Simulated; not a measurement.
Md23+, configuration [Xe] 4f14 5d10. All-electron calculation, scalar-relativistic Kohn-Sham, exchange-only LDA, spin-polarised, spherical densities, point nucleus. Program: a radial shooting solver on a logarithmic mesh with Libxc functionals.

Normalised radial functions P(r) = r R(r), r in bohr:

| r | 5s | 5p | 5d |
|---|---|---|---|
| 0.0009653 | 0.2131 | 0.0083 | 0.0000 |
| 0.001097 | 0.2281 | 0.0101 | 0.0001 |
| 0.001257 | 0.2445 | 0.0125 | 0.0001 |
| 0.00144 | 0.2612 | 0.0155 | 0.0001 |
| 0.001637 | 0.2769 | 0.0188 | 0.0002 |
| 0.001875 | 0.2932 | 0.0232 | 0.0003 |
| 0.002131 | 0.3078 | 0.0283 | 0.0004 |
| 0.002442 | 0.3221 | 0.0348 | 0.0005 |
| 0.002775 | 0.3337 | 0.0423 | 0.0007 |
| 0.003179 | 0.3433 | 0.0519 | 0.0010 |
| 0.003642 | 0.3492 | 0.0635 | 0.0015 |
| 0.00414 | 0.3503 | 0.0767 | 0.0020 |
| 0.004743 | 0.3455 | 0.0933 | 0.0029 |
| 0.00539 | 0.3342 | 0.1119 | 0.0040 |
| 0.006176 | 0.3135 | 0.1351 | 0.0057 |
| 0.007019 | 0.2845 | 0.1605 | 0.0079 |
| 0.008042 | 0.2423 | 0.1916 | 0.0112 |
| 0.009213 | 0.1874 | 0.2268 | 0.0157 |
| 0.01047 | 0.1236 | 0.2636 | 0.0215 |
| 0.012 | 0.0433 | 0.3058 | 0.0299 |
| 0.01363 | -0.0428 | 0.3474 | 0.0406 |
| 0.01562 | -0.1426 | 0.3915 | 0.0558 |
| 0.01775 | -0.2397 | 0.4302 | 0.0746 |
| 0.02034 | -0.3396 | 0.4643 | 0.1007 |
| 0.0233 | -0.4264 | 0.4856 | 0.1343 |
| 0.02649 | -0.4858 | 0.4883 | 0.1738 |
| 0.03035 | -0.5129 | 0.4656 | 0.2252 |
| 0.03449 | -0.4933 | 0.4141 | 0.2825 |
| 0.03951 | -0.4153 | 0.3221 | 0.3518 |
| 0.04491 | -0.2844 | 0.1983 | 0.4224 |
| 0.05145 | -0.0894 | 0.0305 | 0.4979 |
| 0.05895 | 0.1458 | -0.1635 | 0.5652 |
| 0.067 | 0.3750 | -0.3516 | 0.6102 |
| 0.07676 | 0.5841 | -0.5283 | 0.6243 |
| 0.08724 | 0.7031 | -0.6402 | 0.5916 |
| 0.09995 | 0.7012 | -0.6655 | 0.4946 |
| 0.1136 | 0.5530 | -0.5756 | 0.3376 |
| 0.1301 | 0.2445 | -0.3513 | 0.1047 |
| 0.1491 | -0.1705 | -0.0166 | -0.1768 |
| 0.1695 | -0.5743 | 0.3466 | -0.4516 |
| 0.1942 | -0.9020 | 0.6986 | -0.7024 |
| 0.2207 | -1.0133 | 0.9087 | -0.8457 |
| 0.2528 | -0.8543 | 0.9217 | -0.8484 |
| 0.2873 | -0.4480 | 0.7017 | -0.6838 |
| 0.3292 | 0.1708 | 0.2468 | -0.3384 |
| 0.3771 | 0.8317 | -0.3426 | 0.1330 |
| 0.4286 | 1.3404 | -0.8958 | 0.6142 |
| 0.4911 | 1.6388 | -1.3470 | 1.0668 |
| 0.5582 | 1.6525 | -1.5564 | 1.3559 |
| 0.6395 | 1.4277 | -1.5265 | 1.4657 |
| 0.7268 | 1.0874 | -1.3062 | 1.3824 |
| 0.8327 | 0.7063 | -0.9638 | 1.1433 |
| 0.954 | 0.3934 | -0.6150 | 0.8291 |
| 1.084 | 0.1949 | -0.3498 | 0.5398 |
| 1.242 | 0.0773 | -0.1630 | 0.2954 |
| 1.412 | 0.0268 | -0.0669 | 0.1437 |
| 1.617 | 0.0070 | -0.0212 | 0.0557 |
| 1.838 | 0.0015 | -0.0058 | 0.0188 |
| 2.106 | 0.0002 | -0.0011 | 0.0047 |

5s: eigenvalue -982.29 eV, 4 radial nodes at r = 0.0128, 0.0543, 0.141, 0.318 bohr, <r> = 0.543 bohr, 90 % of the charge inside 0.761 bohr. 5p: eigenvalue -810.34 eV, 3 radial nodes at r = 0.0526, 0.150, 0.349 bohr, <r> = 0.606 bohr, 90 % of the charge inside 0.853 bohr. 5d: eigenvalue -648.48 eV, 2 radial nodes at r = 0.137, 0.364 bohr, <r> = 0.669 bohr, 90 % of the charge inside 0.951 bohr.

Timing: the calculation behind this needed 0.29 s of wall time on one thread (processor not recorded).
